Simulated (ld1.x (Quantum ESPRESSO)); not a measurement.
PBE ultrasoft dataset for O (Z = 8), non-relativistic all-electron reference.

```
Element                 : oxygen
Generator               : ld1.x (Quantum ESPRESSO) 7.5
Type                    : ultrasoft
Functional              : PBE
Relativity              : non-relativistic
Frozen core             : [He]
Valence charge          : 6
Reference configuration : 2s2 2p4
Partial waves           : 2s (bound): rcut 0.75, rcutus 0.95 bohr; 2s channel at -1.4 Ry: rcut 0.75, rcutus 0.95 bohr; 2p (bound): rcut 1.50, rcutus 1.95 bohr; 2p channel at -0.2 Ry: rcut 1.50, rcutus 1.95 bohr
Local potential         : all-electron potential smoothed inside 1.55 bohr (lloc = -2)
Core correction         : Bessel-smoothed model core inside 0.80 bohr
Augmentation charge     : PSQ, inside the norm-conserving radii
```

All-electron outer shells of the reference configuration (PBE, non-relativistic, ld1.x):

| shell | level (eV) | outermost node (bohr) | outermost maximum (bohr) |
| --- | --- | --- | --- |
| 2s | -23.91 | 0.28 | 0.87 |
| 2p | -9.04 | – | 0.82 |

Results:

```json
{
 "Configuration tests": "test run stopped at test 3 of 7 (negative rho)",
 "Lowest eigenvalue of the overlap operator": "-1.14 (s channel); it is negative, so in a basis up to 400 Ry S is not positive definite and the file is unfit for use",
 "Density cutoff estimated by the generator": "318 Ry"
}
```

The ghost test of this file was not conclusive. Its overlap operator is not positive definite in a basis up to 400 Ry (lowest eigenvalue s -1.14), so the file is unfit for use: the generalised eigenproblem breaks down once the basis is large enough, and its test numbers describe a broken file.

Generation and tests took about 0.62 s on one core of a shared server CPU.
